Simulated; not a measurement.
C₄H₁₆N₄Nb⁺, that is Nb(NHMe)4 with one electron fewer. Total charge 1; singlet. Geometry r2SCAN-D4/def2-SVP.

| atom | x (Å) | y (Å) | z (Å) |
| --- | --- | --- | --- |
| Nb1 | -0.0012 | 0.0238 | 0.0080 |
| N2 | 0.8972 | -1.7003 | 0.0205 |
| C3 | 1.8109 | -2.3844 | -0.8887 |
| H4 | 0.7798 | -2.2228 | 0.8973 |
| H5 | 1.4224 | -3.3815 | -1.1549 |
| H6 | 1.9259 | -1.8038 | -1.8148 |
| H7 | 2.8086 | -2.5118 | -0.4366 |
| N8 | -1.8604 | -0.2511 | -0.4808 |
| C9 | -2.7442 | -1.4064 | -0.5960 |
| H10 | -2.3185 | 0.6081 | -0.8113 |
| H11 | -3.0374 | -1.5854 | -1.6445 |
| H12 | -2.2353 | -2.3066 | -0.2226 |
| H13 | -3.6607 | -1.2579 | -0.0013 |
| N14 | 0.8652 | 1.1809 | -1.2941 |
| C15 | 1.7977 | 2.3004 | -1.2086 |
| H16 | 0.5518 | 1.0267 | -2.2605 |
| H17 | 1.3286 | 3.2415 | -1.5425 |
| H18 | 2.1321 | 2.4355 | -0.1696 |
| H19 | 2.6877 | 2.1165 | -1.8332 |
| N20 | 0.0867 | 0.8232 | 1.7776 |
| C21 | -0.8690 | 1.4540 | 2.6821 |
| H22 | 1.0122 | 0.7306 | 2.2156 |
| H23 | -0.5363 | 2.4682 | 2.9589 |
| H24 | -1.8502 | 1.5360 | 2.1937 |
| H25 | -0.9939 | 0.8663 | 3.6067 |

In the def2 sets Nb takes a core potential; there is no spin–orbit coupling.

(1) Estimate the orbital energies around the gap (eV) with PBE-D4/def2-TZVP, PBE0-D4/def2-TZVP.

Answers

(1) 
| orbital | PBE-D4/def2-TZVP | PBE0-D4/def2-TZVP |
| --- | --- | --- |
| HOMO−5 | -12.29 | -13.79 |
| HOMO−4 | -12.13 | -13.62 |
| HOMO−3 | -10.68 | -12.06 |
| HOMO−2 | -10.38 | -11.71 |
| HOMO−1 | -9.74 | -11.02 |
| HOMO | -9.73 | -11.01 |
| LUMO | -6.30 | -5.53 |
| LUMO+1 | -6.21 | -5.49 |
| LUMO+2 | -4.82 | -4.05 |
| LUMO+3 | -4.81 | -4.05 |
| LUMO+4 | -4.48 | -3.71 |
| LUMO+5 | -4.39 | -3.66 |

Wall time of the runs with 25 atoms in the input: PBE-D4/def2-TZVP single point, 6.5 s; PBE0-D4/def2-TZVP single point, 12 s. They ran on 4 threads of Arm Neoverse V2. Launch command: `dft run in.yaml --threads 4 --pin off --events-out ev --progress --plain --max-ram 6963MiB`. This isn't a like-for-like benchmark. The hosts were shared with other jobs. The program was a development build.
